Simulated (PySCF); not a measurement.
# [Dy(CO)2]3+: from a saddle point downhill

PySCF 2.14.0, RKS PBE0, Dy lcecp-1-SVP with ECP55, C def2-SVP, O def2-SVP; non-relativistic Hamiltonian with scalar-relativistic core potentials where named; density fitting; no spin-orbit coupling. Relaxed within the symmetry of its start, the geometry (D∞h) is

```xyz
5

Dy    0.0000    0.0000    0.0000
C     0.0000    0.0000    2.6250
O     0.0000    0.0000    3.7366
C     0.0000    0.0000   -2.6250
O     0.0000    0.0000   -3.7366
```

and its lowest harmonic modes are -44, -44, 237, 241, 241, 254 cm⁻¹ (negative: unstable). It was moved along the lowest mode and relaxed again, within the group C2v that the move left.

(1) Where does it end, and how much lower?

(2) How do the contacts change?

No frequency check is given for the end, and other unstable modes may remain.

An lcecp potential fixes the number of 4f electrons, so in runs with it no electron can move into or out of that shell.

State: singlet in the valence, with the 4f electrons in the core potential.

Results:

(1) In C2v, 0.164 eV lower, after 21 steps:
```xyz
5

Dy   -1.2285    0.0129    0.0000
C     0.2019   -0.0021    2.1493
O     0.8090   -0.0085    3.0800
C     0.2019   -0.0021   -2.1493
O     0.8090   -0.0085   -3.0800
```

(2) 
```
    contact  saddle (Å)  end (Å)
Dy1–C2 (CO)       2.625    2.582
Dy1–C4 (CO)       2.625    2.582
```

Timing: 4 timed runs behind this (inputs of 5 atoms) needed 16 to 50 s of wall time each, on 2 threads of Arm Neoverse V1. The hosts were shared, so the times are rough.
